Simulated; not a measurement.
Results of a calculation; reference values are marked as such.
Isoelectronic series with 33 electrons, all held in the configuration [Ar] 3d10 4s2 4p3, which need not be the ground one along the series. Code: a radial shooting solver on a logarithmic mesh with Libxc functionals. Model: scalar-relativistic Kohn-Sham, r2SCAN, spin-polarised, spherical densities, finite nucleus; open shells are filled with parallel spins first (spin-orbit coupling, left out, can overturn this in heavy ions); meta-GGA in the generalised Kohn-Sham scheme; Fermi nuclear charge, rms radius of each element as measured or else 0.836 A^(1/3) + 0.57 fm. Total energies (hartree) and orbital eigenvalues (eV) (* marks an orbital that is empty in some or all of the ions):

ion    E (hartree)   4p down*      4p up    4s down
No69+  -32195.8824  -5198.122  -5231.727  -5813.724
Rf71+  -33769.6015  -5490.916  -5525.592  -6166.560
Sg73+  -35400.8376  -5792.703  -5828.484  -6534.574
Hs75+  -37092.1938  -6103.599  -6140.525  -6918.514
Ds77+  -38844.5271  -6423.742  -6461.851  -7318.815
Cn79+  -40664.4525  -6753.231  -6792.572  -7737.024
Lv83+  -44518.1067  -7440.804  -7482.765  -8630.602

Estimate the row of Fl81+.

Answer. E (hartree) -42553.9696; 4p down* -7092.210; 4p up -7132.832; 4s down -8173.848.

Time and hardware: 8 timed runs behind this needed 0.21 to 0.24 s of wall time each (median 0.23 s), on one thread (processor not recorded).
